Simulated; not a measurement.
The numbers below are computed, except where a source is named.
Fm97+, configuration [He] 2s1. Level of theory: scalar-relativistic Kohn-Sham, PBE, spin-polarised, spherical densities, finite nucleus; open shells are filled with parallel spins first (spin-orbit coupling, left out, can overturn this in heavy ions); Fermi nuclear charge, rms radius 5.89 fm (estimated from 0.836 A^(1/3) + 0.57 fm) (a radial shooting solver on a logarithmic mesh with Libxc functionals).

Normalised radial functions P(r) = r R(r), r in bohr:

r	1s up
0.0007966	3.3121
0.0008699	3.4952
0.0009576	3.7032
0.001046	3.9015
0.001151	4.1257
0.001257	4.3384
0.001384	4.5775
0.001511	4.8027
0.001663	5.0540
0.001831	5.3102
0.001999	5.5480
0.0022	5.8092
0.002403	6.0486
0.002645	6.3075
0.002888	6.5405
0.003179	6.7871
0.003472	7.0033
0.003821	7.2247
0.004173	7.4111
0.004593	7.5918
0.005016	7.7327
0.005521	7.8546
0.006078	7.9382
0.006637	7.9766
0.007306	7.9719
0.007978	7.9211
0.008781	7.8111
0.009589	7.6575
0.01056	7.4306
0.01153	7.1675
0.01269	6.8218
0.01385	6.4537
0.01525	6.0013
0.01679	5.5034
0.01833	5.0155
0.02018	4.4601
0.02204	3.9411
0.02426	3.3776
0.02649	2.8759
0.02916	2.3577
0.03184	1.9200
0.03505	1.4923
0.03827	1.1518
0.04212	0.8396
0.046	0.6076
0.05063	0.4100
0.05574	0.2642
0.06086	0.1689
0.067	0.0983
0.07316	0.0567
0.08053	0.0292
0.08794	0.0149
0.0968	0.0066
0.1057	0.0029
0.1164	0.0011
0.1271	0.0004
0.1399	0.0001
0.1527	0.0000
0.1681	0.0000

1s up: eigenvalue -157481 eV, 0 radial nodes, <r> = 0.0120 bohr, 90 % of the charge inside 0.0224 bohr.

The run behind this took 0.06 s of wall time on one thread (processor not recorded).
